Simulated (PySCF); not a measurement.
BClH5NO2Si, SMILES OB(O)N[SiH2]Cl. Atoms are numbered in the order given.

```xyz
11

Si    -0.6572     0.8326     0.0000
Cl     0.4122     2.6107     0.0000
N      0.5297    -0.4314     0.0000
B      0.1715    -1.8127     0.0000
O      1.1536    -2.7729     0.0000
O     -1.1859    -2.0705     0.0000
H     -1.5084     0.8270     1.2158
H     -1.5084     0.8270    -1.2158
H      1.5137    -0.1869     0.0000
H      0.8390    -3.6809     0.0000
H     -1.4483    -2.9942     0.0000
```

Geometry: ωB97X-D3(BJ)/def2-SVP. The structure was generated by enumeration, and PubChem lists no compound with its InChIKey, so it may never have been made. The values are those of a single conformer.

Level of theory: B3LYP/def2-TZVP run with PySCF.

ESP charges are fitted to the potential on shells at 1.4 to 2.0 van der Waals radii. Atomic charges (e):

```json
[
 {"atom": "Si1", "IAO": "1.00", "Mulliken": "0.50", "meta-Löwdin": "0.85", "ESP fit": "0.15"},
 {"atom": "Cl2", "IAO": "-0.34", "Mulliken": "-0.28", "meta-Löwdin": "-0.32", "ESP fit": "-0.15"},
 {"atom": "N3", "IAO": "-0.76", "Mulliken": "-0.40", "meta-Löwdin": "-0.62", "ESP fit": "-0.46"},
 {"atom": "B4", "IAO": "0.56", "Mulliken": "0.35", "meta-Löwdin": "0.48", "ESP fit": "0.61"},
 {"atom": "O5", "IAO": "-0.58", "Mulliken": "-0.43", "meta-Löwdin": "-0.54", "ESP fit": "-0.69"},
 {"atom": "O6", "IAO": "-0.59", "Mulliken": "-0.46", "meta-Löwdin": "-0.55", "ESP fit": "-0.61"},
 {"atom": "H7", "IAO": "-0.15", "Mulliken": "-0.06", "meta-Löwdin": "-0.12", "ESP fit": "0.01"},
 {"atom": "H8", "IAO": "-0.15", "Mulliken": "-0.06", "meta-Löwdin": "-0.12", "ESP fit": "0.01"},
 {"atom": "H9", "IAO": "0.29", "Mulliken": "0.22", "meta-Löwdin": "0.25", "ESP fit": "0.32"},
 {"atom": "H10", "IAO": "0.36", "Mulliken": "0.30", "meta-Löwdin": "0.34", "ESP fit": "0.42"},
 {"atom": "H11", "IAO": "0.36", "Mulliken": "0.30", "meta-Löwdin": "0.35", "ESP fit": "0.40"}
]
```

Task: Give the Mayer and Wiberg (Löwdin basis) orders of the bonds. (Estimate from the structure and the level; the computed values follow.)

Result: 
| bond | Mayer | Wiberg |
|---|---|---|
| Si1–Cl2 | 1.12 | 1.79 |
| Si1–N3 | 1.07 | 1.30 |
| N3–B4 | 1.23 | 1.62 |
| B4–O5 | 1.29 | 1.95 |
| B4–O6 | 1.24 | 1.90 |
| Si1–H7 | 0.93 | 0.94 |
| Si1–H8 | 0.93 | 0.94 |
| N3–H9 | 0.90 | 0.84 |
| O5–H10 | 0.89 | 0.96 |
| O6–H11 | 0.89 | 0.97 |
